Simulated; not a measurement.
Relaxation of F3H3Si3 (drawn as F[SiH](F)[Si@@H](F)[SiH]). Method: PBE0/def2-TZVP, restricted.

Input:
```yaml
crystal:
  periodic: [false, false, false]
  atoms:
    - { symbol: Si, position_ang: [-1.3176, -0.2012, -0.1652] }
    - { symbol: F, position_ang: [-2.131, -1.6424, 0.1575] }
    - { symbol: F, position_ang: [-1.8184, 0.9847, 0.9238] }
    - { symbol: Si, position_ang: [0.8811, -0.5238, 0.0495] }
    - { symbol: Si, position_ang: [1.9488, 1.3912, -0.3737] }
    - { symbol: F, position_ang: [1.3861, -1.7047, -1.0429] }
    - { symbol: H, position_ang: [-1.6143, 0.2355, -1.5375] }
    - { symbol: H, position_ang: [1.1801, -0.9609, 1.4211] }
    - { symbol: H, position_ang: [1.4853, 2.4215, 0.5673] }
basis:
  gaussian: { orbitals: def2-TZVP }
hamiltonian:
  xc: pbe0
magnetization:
  spin_polarized: false
relax:
  f_tol: 0.004
  max_steps: 150
  escape_saddle: false
```

Output:

```
[...]
these checks for a lower state are left out or cut short: starts, cluster_reference, orbital_swaps, neighbouring_geometries, increment
integrals: 0.17 GiB planned
1404 factors; their error is unknown
mean field: 1.43 GiB planned
mean field evaluation 384: about -31822.1327 eV, gradient 8.6e-1 eV
mean field -31822.26898022 eV, -1169.4468151145 hartree, gradient 1.5e-5 eV, S^2 0.000000; 0 other end points of the search recorded, 0 dependent functions left out
the calculation of the forces begins
reference -31822.26901297 eV, -1169.4468163178 hartree; 36, 36 occupied and 186, 186 virtual orbitals, 1404 factors
relax step  54: F+E_penalty+E_count = -31822.26898022 eV  Δ(F+E_penalty+E_count) = -2.027e-4 eV  max|allowed force component| = 8.265e-2 eV/Å  Δτ_max = 0.0229 Å  (33 SCF iters, accepted)
these checks for a lower state are left out or cut short: starts, cluster_reference, orbital_swaps, neighbouring_geometries, increment
integrals: 0.17 GiB planned
1404 factors; their error is unknown
mean field: 1.43 GiB planned
mean field -31822.26919806 eV, -1169.4468231198 hartree, gradient 2.2e-5 eV, S^2 0.000000; 0 other end points of the search recorded, 0 dependent functions left out
the calculation of the forces begins
reference -31822.26923083 eV, -1169.4468243240 hartree; 36, 36 occupied and 186, 186 virtual orbitals, 1404 factors
relax step  55: F+E_penalty+E_count = -31822.26919806 eV  Δ(F+E_penalty+E_count) = -2.178e-4 eV  max|allowed force component| = 7.633e-2 eV/Å  Δτ_max = 0.0546 Å  (33 SCF iters, accepted)
these checks for a lower state are left out or cut short: starts, cluster_reference, orbital_swaps, neighbouring_geometries, increment
integrals: 0.17 GiB planned
1404 factors; their error is unknown
mean field: 1.43 GiB planned
mean field -31822.26933799 eV, -1169.4468282624 hartree, gradient 1.1e-5 eV, S^2 0.000000; 0 other end points of the search recorded, 0 dependent functions left out
the calculation of the forces begins
reference -31822.26937077 eV, -1169.4468294670 hartree; 36, 36 occupied and 186, 186 virtual orbitals, 1404 factors
relax step  56: F+E_penalty+E_count = -31822.26933799 eV  Δ(F+E_penalty+E_count) = -1.399e-4 eV  max|allowed force component| = 4.959e-2 eV/Å  Δτ_max = 0.0113 Å  (34 SCF iters, accepted)
these checks for a lower state are left out or cut short: starts, cluster_reference, orbital_swaps, neighbouring_geometries, increment
integrals: 0.17 GiB planned
1404 factors; their error is unknown
mean field: 1.43 GiB planned
mean field -31822.26952786 eV, -1169.4468352399 hartree, gradient 1.1e-5 eV, S^2 0.000000; 0 other end points of the search recorded, 0 dependent functions left out
the calculation of the forces begins
reference -31822.26956066 eV, -1169.4468364451 hartree; 36, 36 occupied and 186, 186 virtual orbitals, 1404 factors
relax step  57: F+E_penalty+E_count = -31822.26952786 eV  Δ(F+E_penalty+E_count) = -1.899e-4 eV  max|allowed force component| = 2.049e-2 eV/Å  Δτ_max = 0.0207 Å  (33 SCF iters, accepted)
these checks for a lower state are left out or cut short: starts, cluster_reference, orbital_swaps, neighbouring_geometries, increment
integrals: 0.17 GiB planned
1404 factors; their error is unknown
mean field: 1.42 GiB planned
mean field evaluation 416: about -31822.2697 eV, gradient 7.3e-4 eV
mean field -31822.26971962 eV, -1169.4468422869 hartree, gradient 1.3e-5 eV, S^2 0.000000; 0 other end points of the search recorded, 0 dependent functions left out
the calculation of the forces begins
reference -31822.26975241 eV, -1169.4468434920 hartree; 36, 36 occupied and 186, 186 virtual orbitals, 1404 factors
relax step  58: F+E_penalty+E_count = -31822.26971962 eV  Δ(F+E_penalty+E_count) = -1.918e-4 eV  max|allowed force component| = 9.972e-3 eV/Å  Δτ_max = 0.0433 Å  (33 SCF iters, accepted)
these checks for a lower state are left out or cut short: starts, cluster_reference, orbital_swaps, neighbouring_geometries, increment
integrals: 0.17 GiB planned
1404 factors; their error is unknown
mean field: 1.42 GiB planned
mean field -31822.26979371 eV, -1169.4468450097 hartree, gradient 1.4e-5 eV, S^2 0.000000; 0 other end points of the search recorded, 0 dependent functions left out
the calculation of the forces begins
reference -31822.26982650 eV, -1169.4468462147 hartree; 36, 36 occupied and 186, 186 virtual orbitals, 1404 factors
relax step  59: F+E_penalty+E_count = -31822.26979371 eV  Δ(F+E_penalty+E_count) = -7.409e-5 eV  max|allowed force component| = 2.140e-2 eV/Å  Δτ_max = 0.0457 Å  (33 SCF iters, accepted)
these checks for a lower state are left out or cut short: starts, cluster_reference, orbital_swaps, neighbouring_geometries, increment
integrals: 0.17 GiB planned
1404 factors; their error is unknown
mean field: 1.43 GiB planned
mean field -31822.26984649 eV, -1169.4468469493 hartree, gradient 1.1e-5 eV, S^2 0.000000; 0 other end points of the search recorded, 0 dependent functions left out
the calculation of the forces begins
reference -31822.26987929 eV, -1169.4468481547 hartree; 36, 36 occupied and 186, 186 virtual orbitals, 1404 factors
relax step  60: F+E_penalty+E_count = -31822.26984649 eV  Δ(F+E_penalty+E_count) = -5.278e-5 eV  max|allowed force component| = 1.239e-2 eV/Å  Δτ_max = 0.0067 Å  (33 SCF iters, accepted)
these checks for a lower state are left out or cut short: starts, cluster_reference, orbital_swaps, neighbouring_geometries, increment
integrals: 0.17 GiB planned
1404 factors; their error is unknown
mean field: 1.42 GiB planned
mean field -31822.26988743 eV, -1169.4468484539 hartree, gradient 1.1e-5 eV, S^2 0.000000; 0 other end points of the search recorded, 0 dependent functions left out
the calculation of the forces begins
reference -31822.26992025 eV, -1169.4468496598 hartree; 36, 36 occupied and 186, 186 virtual orbitals, 1404 factors
relax step  61: F+E_penalty+E_count = -31822.26988743 eV  Δ(F+E_penalty+E_count) = -4.094e-5 eV  max|allowed force component| = 1.196e-2 eV/Å  Δτ_max = 0.0094 Å  (32 SCF iters, accepted)
these checks for a lower state are left out or cut short: starts, cluster_reference, orbital_swaps, neighbouring_geometries, increment
integrals: 0.17 GiB planned
1404 factors; their error is unknown
mean field: 1.42 GiB planned
mean field -31822.26990613 eV, -1169.4468491410 hartree, gradient 1.1e-5 eV, S^2 0.000000; 0 other end points of the search recorded, 0 dependent functions left out
the calculation of the forces begins
reference -31822.26993896 eV, -1169.4468503474 hartree; 36, 36 occupied and 186, 186 virtual orbitals, 1404 factors
relax step  62: F+E_penalty+E_count = -31822.26990613 eV  Δ(F+E_penalty+E_count) = -1.870e-5 eV  max|allowed force component| = 8.351e-3 eV/Å  Δτ_max = 0.0114 Å  (32 SCF iters, accepted)
these checks for a lower state are left out or cut short: starts, cluster_reference, orbital_swaps, neighbouring_geometries, increment
integrals: 0.17 GiB planned
1404 factors; their error is unknown
mean field: 1.42 GiB planned
mean field evaluation 448: about -31822.1375 eV, gradient 6.0e-4 eV
mean field -31822.26991140 eV, -1169.4468493348 hartree, gradient 1.1e-5 eV, S^2 0.000000; 0 other end points of the search recorded, 0 dependent functions left out
the calculation of the forces begins
reference -31822.26994424 eV, -1169.4468505414 hartree; 36, 36 occupied and 186, 186 virtual orbitals, 1404 factors
relax step  63: F+E_penalty+E_count = -31822.26991140 eV  Δ(F+E_penalty+E_count) = -5.272e-6 eV  max|allowed force component| = 3.773e-3 eV/Å  Δτ_max = 0.0077 Å  (33 SCF iters, accepted)
integrals: 0.17 GiB planned
1404 factors; their error is unknown
mean field: 1.42 GiB planned
mean field -31822.26991140 eV, -1169.4468493348 hartree, gradient 1.6e-5 eV, S^2 0.000000; 1 other end points of the search recorded, 0 dependent functions left out
the calculation of the forces begins
reference -31822.26994424 eV, -1169.4468505414 hartree; 36, 36 occupied and 186, 186 virtual orbitals, 1404 factors
Total energy: -31822.26994424 eV, -1169.4468505414 hartree
Atom 0 at    -1.305384    -0.158857    -0.270542 Å, force    -0.003310    -0.001819    -0.003392 eV/Å
Atom 1 at    -1.870028    -0.232701     1.216811 Å, force     0.000349     0.002886    -0.003315 eV/Å
Atom 2 at    -1.623630     1.311655    -0.808751 Å, force    -0.000773    -0.003308     0.003773 eV/Å
Atom 3 at     1.040605    -0.433919    -0.204813 Å, force     0.000620    -0.000040    -0.001415 eV/Å
Atom 4 at     1.927920     1.674025     0.340974 Å, force     0.001666    -0.000354    -0.002966 eV/Å
Atom 5 at     1.494563    -1.070854    -1.617198 Å, force    -0.000423     0.000802     0.000650 eV/Å
Atom 6 at    -2.085956    -1.105752    -1.101041 Å, force     0.002587     0.002851     0.002364 eV/Å
Atom 7 at     1.347557    -1.446007     0.848561 Å, force     0.000982    -0.000509     0.001376 eV/Å
Atom 8 at     1.074453     1.462310     1.595898 Å, force    -0.001697    -0.000509     0.002926 eV/Å
Dipole moment:     0.191477    -0.054208     0.108815 e Å
```

Vibrations at the relaxed geometry, end of the output:

```
Atom 0 at    -1.305384    -0.158857    -0.270542 Å, force    -0.003315    -0.001863    -0.003182 eV/Å
Atom 1 at    -1.870028    -0.232702     1.216811 Å, force     0.000283     0.002883    -0.003441 eV/Å
Atom 2 at    -1.623630     1.311655    -0.808751 Å, force    -0.000770    -0.003288     0.003735 eV/Å
Atom 3 at     1.040605    -0.433919    -0.204813 Å, force     0.000681     0.000043    -0.001390 eV/Å
Atom 4 at     1.927920     1.674025     0.340974 Å, force     0.001688    -0.000355    -0.002963 eV/Å
Atom 5 at     1.494563    -1.070854    -1.617198 Å, force    -0.000446     0.000718     0.000531 eV/Å
Atom 6 at    -2.085956    -1.105752    -1.101041 Å, force     0.002600     0.002871     0.002370 eV/Å
Atom 7 at     1.347557    -1.446007     0.848561 Å, force     0.001008    -0.000493     0.001385 eV/Å
Atom 8 at     1.074453     1.462310     1.595898 Å, force    -0.001729    -0.000516     0.002954 eV/Å
Dipole moment:     0.191479    -0.054214     0.108821 e Å
Vibrations: 17.70 50.16 106.06 161.42 193.99 210.31 319.03 324.20 369.27 445.49 576.46 623.76 791.02 802.73 811.35 848.85 872.29 933.70 2021.08 2184.49 2242.83 cm⁻¹, zero-point energy 0.924065 eV
```

Outcome: the intended bonds are there; very flat minimum (lowest mode 18 cm⁻¹; its symmetry is not resolved). Another start of this set ends 65.2 kJ/mol lower at this level (F[Si@H]1[SiH2][Si]1(F)F; C1). Bonds are judged by distance (1.2 times the sum of covalent radii, 1.32 for bridging hydrogen, 1.5 where pieces are held stiffly; atoms across a flat four-ring of two O, N, S or halogen bridges, and doubly bridged s-block atoms, are not joined).
